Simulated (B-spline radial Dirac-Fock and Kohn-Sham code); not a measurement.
# Energy-loss ionisation edge M1 (3s) of Re

System: atomic rhenium, configuration [Xe] 4f14 5d5 6s2. Model: the first Born approximation with generalised oscillator strengths from a Dirac-Hartree-Slater potential (longitudinal and transverse terms; continuum final states only, so no white lines or fine structure). Program: a radial atomic solver. The edge is taken at 2932.0 eV (tabulated value).

Input of the calculation (task.json; shells as n, l, electrons):

```json
{"items": [{
  "Z": 75,
  "q": 0,
  "cfg": [[1, 0, 2], [2, 0, 2], [2, 1, 6], [3, 0, 2], [3, 1, 6], [3, 2, 10], [4, 0, 2], [4, 1, 6], [4, 2, 10], [4, 3, 14], [5, 0, 2], [5, 1, 6], [5, 2, 5], [6, 0, 2]],
  "A": 187,
  "rrms": 5.3698,
  "do": "eels",
  "beams": [[60, 5], [60, 10], [60, 50], [80, 10], [80, 20], [100, 5], [100, 20], [100, 50], [120, 5], [120, 100], [200, 5], [300, 10], [300, 50], [300, 100]],
  "edges": {"M1": 2932.0}
}]}
```

Command: `python xray2_run.py task.json out`

Generalised oscillator strength df/dE of the whole subshell in 10⁻³ per eV, against momentum transfer:

```
q (1/a₀)  20 eV above  30 eV above  80 eV above  150 eV above
  0.0400        0.239        0.239        0.238         0.232
  0.0695        0.239        0.239        0.238         0.232
   0.121        0.239        0.239        0.238         0.232
   0.210        0.239        0.239        0.238         0.232
   0.365        0.240        0.239        0.239         0.232
   0.634        0.240        0.240        0.239         0.233
    1.10        0.243        0.242        0.241         0.235
    1.91        0.249        0.249        0.247         0.240
    3.33        0.267        0.268        0.266         0.258
    5.78        0.298        0.311        0.319         0.308
    10.0        0.278        0.326        0.381         0.377
    17.5        0.110        0.140        0.184         0.193
    30.3      0.00263      0.00306      0.00378       0.00410
```

As q goes to zero the values tend to the optical oscillator strength. At 150 eV above the edge the largest value on this grid is at q = 10.0 per a₀; a free electron at rest would take up the loss of 3082 eV at q = 15.1 per a₀, where the Bethe ridge forms once the loss is well above the edge energy.
